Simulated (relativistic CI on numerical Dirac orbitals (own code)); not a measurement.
## Calculated levels, Pu XXI

These numbers are calculated, not measured: Dirac-Coulomb-Breit CI, KLI orbitals optimised for each configuration, QED by a radiative potential, unscaled Slater integrals (own radial code, finite nucleus).

Configurations in the expansion (outside the closed core [Kr] 4d10 4f14): 5s²5p⁶5d⁶, 5s²5p⁶5d⁵5f, 5s²5p⁵5d⁷, 5s²5p⁶5d⁵6s, 5s²5p⁴5d⁸, 5s²5p⁶5d⁵5g, 5s5p⁶5d⁷, 5s²5p⁶5d⁵6p, 5s²5p⁶5d⁴6s², 5s²5p⁶5d⁴5f6s, 5s²5p⁶5d⁵6d, 5p⁶5d⁸, 5s²5p⁶5d⁵7s, 5s5p⁶5d⁵6s², 5s5p⁶5d⁶6s, 5p⁶5d⁷6s. Levels of other configurations are missing.

The lowest level is 5s²5p⁶5d⁶ ³F4, with 39 % of that term; Hund's rules for 5s²5p⁶5d⁶ give ⁵D with J = 4, of which the calculation keeps J, while another term leads.

| No. | Configuration | Term | J | E (eV) | % | Next component (%) | jj configuration (%) |
| --- | --- | --- | --- | --- | --- | --- | --- |
| 1 | 5s²5p⁶5d⁶ | ³F | 4 | 0.000 | 39 | 37 ⁵D | 5d5/2^2 (95) |
| 2 | 5s²5p⁶5d⁶ | ³P | 2 | 1.503 | 41 | 20 ³D | 5d5/2^2 (95) |
| 3 | 5s²5p⁶5d⁶ | ³P | 0 | 5.038 | 49 | 29 ¹S | 5d5/2^2 (86) |
| 4 | 5s²5p⁶5d⁶ | ⁵D | 3 | 9.438 | 68 | 21 ³F | 5d3/2^3 5d5/2^3 (95) |
| 5 | 5s²5p⁶5d⁶ | ⁵D | 4 | 10.225 | 42 | 23 ³H | 5d3/2^3 5d5/2^3 (94) |
| 6 | 5s²5p⁶5d⁶ | ⁵D | 1 | 10.386 | 52 | 30 ³P | 5d3/2^3 5d5/2^3 (96) |
| 7 | 5s²5p⁶5d⁶ | ³G | 5 | 12.298 | 60 | 39 ³H | 5d3/2^3 5d5/2^3 (100) |
| 8 | 5s²5p⁶5d⁶ | ³H | 6 | 12.595 | 69 | 31 ¹I | 5d3/2^3 5d5/2^3 (99) |
| 9 | 5s²5p⁶5d⁶ | ³F | 2 | 13.338 | 49 | 24 ¹D | 5d3/2^3 5d5/2^3 (94) |
| 10 | 5s²5p⁶5d⁶ | ³D | 3 | 13.724 | 30 | 28 ³G | 5d3/2^3 5d5/2^3 (97) |
| 11 | 5s²5p⁶5d⁶ | ³P | 0 | 15.703 | 74 | 20 ¹S | 5d3/2^3 5d5/2^3 (82) |
| 12 | 5s²5p⁶5d⁶ | ³P | 1 | 16.409 | 58 | 35 ³D | 5d3/2^3 5d5/2^3 (95) |
| 13 | 5s²5p⁶5d⁶ | ³D | 2 | 16.445 | 36 | 21 ³F | 5d3/2^3 5d5/2^3 (85) |
| 14 | 5s²5p⁶5d⁶ | ¹G | 4 | 16.809 | 40 | 32 ³G | 5d3/2^3 5d5/2^3 (93) |
| 15 | 5s²5p⁶5d⁶ | ³F | 3 | 17.310 | 54 | 38 ¹F | 5d3/2^3 5d5/2^3 (99) |
| 16 | 5s²5p⁶5d⁶ | ⁵D | 2 | 20.539 | 57 | 32 ³P | 5d3/2^2 5d5/2^4 (94) |
| 17 | 5s²5p⁶5d⁶ | ⁵D | 0 | 21.196 | 60 | 40 ¹S | 5d3/2^2 5d5/2^4 (94) |
| 18 | 5s²5p⁶5d⁶ | ³H | 4 | 22.370 | 42 | 39 ³F | 5d3/2^2 5d5/2^4 (97) |
| 19 | 5s²5p⁶5d⁶ | ³D | 3 | 22.945 | 27 | 25 ⁵D | 5d3/2^2 5d5/2^4 (91) |
| 20 | 5s²5p⁶5d⁶ | ³H | 5 | 23.502 | 60 | 39 ³G | 5d3/2^2 5d5/2^4 (100) |
| 21 | 5s²5p⁶5d⁶ | ³G | 3 | 24.564 | 43 | 42 ³F | 5d3/2^2 5d5/2^4 (97) |
| 22 | 5s²5p⁶5d⁶ | ¹I | 6 | 24.687 | 69 | 31 ³H | 5d3/2^2 5d5/2^4 (99) |
| 23 | 5s²5p⁶5d⁶ | ³P | 1 | 25.084 | 47 | 47 ³D | 5d3/2^2 5d5/2^4 (93) |
| 24 | 5s²5p⁶5d⁶ | ³F | 2 | 25.960 | 34 | 32 ³P | 5d3/2^2 5d5/2^4 (94) |
| 25 | 5s²5p⁶5d⁶ | ¹G | 4 | 26.015 | 52 | 26 ³G | 5d3/2^2 5d5/2^4 (94) |
| 26 | 5s²5p⁶5d⁶ | ³F | 2 | 28.403 | 70 | 16 ³P | 5d3/2^2 5d5/2^4 (97) |
| 27 | 5s²5p⁶5d⁶ | ³F | 4 | 29.582 | 61 | 31 ¹G | 5d3/2^2 5d5/2^4 (96) |
| 28 | 5s²5p⁶5d⁶ | ³P | 1 | 33.102 | 64 | 36 ⁵D | 5d3/2 5d5/2^5 (98) |
| 29 | 5s²5p⁶5d⁶ | ¹D | 2 | 33.460 | 82 | 8 ³P | 5d3/2^2 5d5/2^4 (95) |
| 30 | 5s²5p⁶5d⁶ | ¹G | 4 | 36.542 | 43 | 21 ³F | 5d3/2 5d5/2^5 (94) |
| 31 | 5s²5p⁶5d⁶ | ¹S | 0 | 36.843 | 77 | 20 ³P | 5d3/2^2 5d5/2^4 (87) |
| 32 | 5s²5p⁶5d⁶ | ³P | 2 | 37.500 | 35 | 26 ¹D | 5d3/2 5d5/2^5 (95) |
| 33 | 5s²5p⁶5d⁶ | ³F | 3 | 37.993 | 39 | 26 ¹F | 5d3/2 5d5/2^5 (96) |
| 34 | 5s²5p⁶5d⁶ | ³P | 0 | 47.537 | 56 | 33 ¹S | 5d5/2^6 (91) |
| 35 | 5d⁵(4P)6s | ⁵P | 3 | 112.215 | 31 | 21 ⁷S | 5d5/2 6s (87) |
| 36 | 5p⁵5d⁷(4F) | ⁵G° | 6 | 112.576 | 71 | 25 ³H° | 5p3/2^3 5d5/2^3 (90) |
| 37 | 5d⁵(2F)6s | ³F | 2 | 113.941 | 20 | 20 ³P | 5d5/2 6s (96) |
| 38 | 5p⁵5d⁷(2G) | ³G° | 5 | 114.204 | 40 | 37 ⁵F° | 5p3/2^3 5d5/2^3 (88) |
| 39 | 5p⁵5d⁷(2P) | ³D° | 3 | 114.493 | 51 | 14 ³F° | 5p3/2^3 5d5/2^3 (88) |
| 40 | 5p⁵5d⁷(2D) | ³P° | 0 | 114.763 | 56 | 34 ¹S° | 5p3/2^3 5d5/2^3 (94) |
| 41 | 5p⁵5d⁷(2P) | ³P° | 2 | 116.683 | 28 | 21 ³D° | 5p3/2^3 5d5/2^3 (76) |
| 42 | 5p⁵5d⁷(2D) | ³F° | 4 | 116.951 | 29 | 24 ⁵D° | 5p3/2^3 5d5/2^3 (66) |
| 43 | 5p⁵5d⁷(2P) | ³D° | 3 | 119.170 | 18 | 16 ⁵P° | 5p3/2^3 5d5/2^3 (45) |
| 44 | 5p⁵5d⁷(2D) | ³F° | 4 | 119.209 | 42 | 22 ⁵D° | 5p3/2^3 5d5/2^3 (73) |
| 45 | 5p⁵5d⁷(4P) | ³P° | 2 | 119.339 | 34 | 26 ¹D° | 5p3/2^3 5d5/2^3 (86) |

Energies count from the lowest computed level; ° marks odd parity. Percentages are summed over parent terms; the parents shown are those of the largest component, closed shells are left out there. Filled j subshells are mostly left out of the jj labels.

The mean weight of the leading LS term, summed over parents, in these 45 levels is 49 %, and that of the leading jj configuration (from the same eigenvectors) 91 %, so the LS labels are nominal.

At this charge energies of transitions that change n are usually good to better than 1 %, and those within a shell (Δn = 0) to a few per cent. Terms inside the open d or f shell come out too wide with unscaled integrals, by 10 to 20 % near the neutral atom and by less at high charge.

LS names give the leading component of a level, which can be under half, so a name can repeat, a term be missing and a line seem to break the LS rules.

Run time: the calculation behind this took 3.4 s on one thread (processor not recorded).
